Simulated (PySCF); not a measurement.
C$_{3}$H$_{6}$O, triplet, at a GFN2-xTB geometry (a higher spin typed on purpose: for a closed-shell molecule this is an excited state); PBE/6-31G* run with PySCF.

Starting point, a job that works:

The PySCF input:
```python
from pyscf import gto, scf, dft

mol = gto.Mole()
mol.atom = '''
    C    -1.229112    0.013859   -0.690813
    C    -0.029659    0.219690    0.245994
    C     1.276603    0.207442   -0.561590
    O    -0.040028   -0.398005    1.372394
    H    -1.204777   -0.972836   -1.163936
    H    -1.210116    0.784202   -1.456518
    H    -2.130307    0.098301   -0.089794
    H     2.087984    0.424192    0.127749
    H     1.452220   -0.767566   -1.026911
    H     1.218224    0.971807   -1.331286
'''
mol.basis = '6-31g*'
mol.charge = 0
mol.spin = 2
mol.verbose = 4
mol.build()

mf = dft.UKS(mol)
mf.xc = 'pbe'
mf.kernel()
```

It converges to -192.77918 Eh.

Edit:
```diff
 mf = dft.UKS(mol)
-mf.xc = 'pbe'
+mf.xc = 'pbe,'
 mf.kernel()
```

Problem. What happens when this is run?

Solution. A comma was put behind the name, which keeps the exchange part alone. The run ends without an error, but with the wrong result: -191.74684 Eh against -192.77918 Eh for the correct input (647.8 kcal/mol). Signs: functional in use pbe, in place of pbe.

Edit:
```diff
 mf = dft.UKS(mol)
-mf.xc = 'pbe'
+mf.xc = ',pbe'
 mf.kernel()
```

Problem. Predict the outcome of the edited job.

Solution. A comma was put ahead of the name, which keeps the correlation part alone. The run ends without an error, but with the wrong result: -167.62349 Eh against -192.77918 Eh for the correct input (25.16 Eh). Signs: functional in use ,pbe in place of pbe.
